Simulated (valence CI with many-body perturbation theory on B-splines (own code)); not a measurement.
# Ac24+ in brief

Calculated by relativistic CI+MBPT: five valence electrons over a frozen Dirac-Fock core [Kr] 4d10 4f14, a basis of 9 s, 9 p, 8 d, 6 f, 3 g, 1 h functions for each j, with the one-electron correlation potential Σ1, the two-electron term Σ2, the three-electron term Σ3, Breit, model QED; selected CI, second order for the rest (own B-spline code, finite nucleus).

No measured spectrum was set against this ion. As an estimate, levels hold to about 250 cm⁻¹ or 0.2 % of their energy and the worst to 1 %, as in measured heavy ions of charge 2 to 7; those with d or f electrons hold less well. The list stops below the first excitations out of the core.

Levels are named by their leading jj configuration (3d3/2^4 stands for four electrons in 3d with j = 3/2), which in mixed levels can hold well under half, so a name can repeat and another be missing.

Rates and lifetimes use the calculated energies. Strong lines usually hold to 10 to 20 %, long lifetimes can be off by a factor of two.

Question: What is the ground level?

Answer: (5s^2 5p1/2^2 5p3/2) J=3/2, composition 47 % 5s2.5p3 2P° + 26 % 5s2.5p3 4S° + 26 % 5s2.5p3 2D°, g = 1.367.

Question: Among levels below 969460 cm⁻¹, which E1 lines absorb most strongly from the ground level?

Answer: to (5s 5p1/2^2 5p3/2^2) J=5/2 at 11.02 nm, f = 0.490; to (5s 5p1/2^2 5p3/2^2) J=3/2 at 10.36 nm, f = 0.439; to (5s^2 5p1/2^2 5d5/2) J=5/2 at 11.83 nm, f = 0.157.

Question: What are the static dipole polarisabilities of the lowest levels?

Answer: (5s^2 5p1/2^2 5p3/2) J=3/2 0.205 (tensor 0.0076) bohr³, of which the core gives 0.0392.

Question: What is the ionisation energy?

Answer: 682.83 eV; NIST lists 710 ± 40 eV (theoretical).

Question: How well does LS coupling describe the low levels?

Answer: Among the lowest 10 levels the leading LS term, summed over configurations, holds 58 % on average. For single configurations the figures are 56 % in LS and 90 % in jj coupling. Terms mix most in the J = 5/2 level at 845480 cm⁻¹, where the leading one holds 36 %.

Question: Name the longest-lived excited levels whose lifetime is computed, and their main decay.

Answer: (5s^2 5p1/2 5p3/2^2) J=5/2 at 429630 cm⁻¹ lives 2.94 μs, mostly by M1 to (5s^2 5p1/2^2 5p3/2) J=3/2; (5s^2 5p1/2 5p3/2^2) J=1/2 at 461150 cm⁻¹ lives 1.09 μs, mostly by M1 to (5s^2 5p1/2^2 5p3/2) J=3/2; (5s^2 5p1/2 5p3/2^2) J=3/2 at 404820 cm⁻¹ lives 790 ns, mostly by M1 to (5s^2 5p1/2^2 5p3/2) J=3/2.

Question: Where does the other parity begin?

Answer: At (5s^2 5p1/2^2 5d3/2) J=3/2, 757120 cm⁻¹.

Cost: the calculation behind this took 1.9 min on one thread of Arm Neoverse V2. The host was shared with other jobs, which can slow a run.
